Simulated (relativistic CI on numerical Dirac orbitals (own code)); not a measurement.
**One change at a time: Rn XLVIII**

Base calculation: Dirac-Coulomb-Breit CI, KLI orbitals optimised for each configuration, a model potential for QED, unscaled Slater integrals.

Configuration list (outside the closed core [Ar] 3d10): 4s²4p⁶4d³, 4s²4p⁶4d²4f, 4s²4p⁵4d⁴, 4s²4p⁵4d³4f, 4s4p⁶4d⁴, 4s4p⁶4d³4f, 4s²4p⁶4d²5s, 4s²4p⁶4d4f5s, 4s²4p⁶4d²5p, 4s²4p⁶4d²5d, 4s²4p⁵4d³5s, 4p⁶4d⁴4f, 4s²4p⁶4d²5f, 4s²4p⁵4d³5p, 4s4p⁶4d²4f5s, 4s²4p⁶4d5s5p, 4s²4p⁶4d²5g, 4s4p⁶4d³5s, 4s²4p⁶4d²6s, 4s²4p⁶4d²6p, 4s²4p⁶4d²6f, 4s²4p⁶4d²7p, 4s²4p⁶4d4f², 4s²4p⁶4f³, 4s²4p⁵4d4f³, 4s4p⁶4d4f³, 4s²4p⁶4f²5s, 4s²4p⁶4d5s², 4s²4p⁶4f5s², 4s²4p⁵4d4f5s², 4s4p⁶4d4f5s², 4s²4p⁶4d5p², 4s²4p⁶4f5p², 4s²4p⁵4d4f5p², 4s4p⁶4d4f5p², 4s²4p⁶5s5p². Double excitations out of closed p, d and f shells are left out; levels of such configurations are missing from the list, as are those of other unlisted configurations, and high levels can miss mixing partners. These lack a partner that the ground configuration has and come out too high: 4s²4p⁶4d²5p, 4s²4p⁶4d²5d, 4s²4p⁵4d³5s, 4s²4p⁶4d²5f, 4s²4p⁵4d³5p.

Variants: (1) valence Slater integrals scaled by 0.9; (2) configuration mixing switched off; (3) one mean potential for all configurations. Shifts of the energy above 4s²4p⁶4d³ ⁴F3/2, in cm⁻¹, for the lowest level and the first level of each name with at least 55 % of one term (blank where a level changes its place among those of its configuration and J or its character, or is not in the variant):

```csv
Level,Base,Δ(1),Δ(2),Δ(3)
4s²4p⁶4d³ ⁴F3/2,0,0,0,0
4s²4p⁶4d³ ⁴F5/2,296033,+3648,+208,-1
4s²4p⁶4d³ ⁴P1/2,341862,-942,+2072,+1
4s²4p⁶4d³ ⁴F7/2,629435,+3270,+572,-1
4s²4p⁶4d³ ²P1/2,680767,-1441,+1482,+1
4s²4p⁶4d³ ²H11/2,688605,-2439,+2530,-4
4s²4p⁶4d³ ²F7/2,723195,-5837,+4215,0
4s²4p⁶4d³ ²D3/2,808262,-13705,+543,+9
```

At this charge energies of transitions that change n are usually good to better than 1 %, and those within a shell (Δn = 0) to a few per cent.

Ionisation energy from the two ground configurations alone: base 2534.16 eV. The NIST ASD value (theoretical) is 2535 eV.

LS names give the leading component of a level, which can be under half, so a name can repeat, a term be missing and a line seem to break the LS rules.

Cost: 4 timed runs behind this took 14 to 15 s of wall time each, on one thread of Arm Neoverse V1. The hosts were shared with other jobs, which can slow a run.
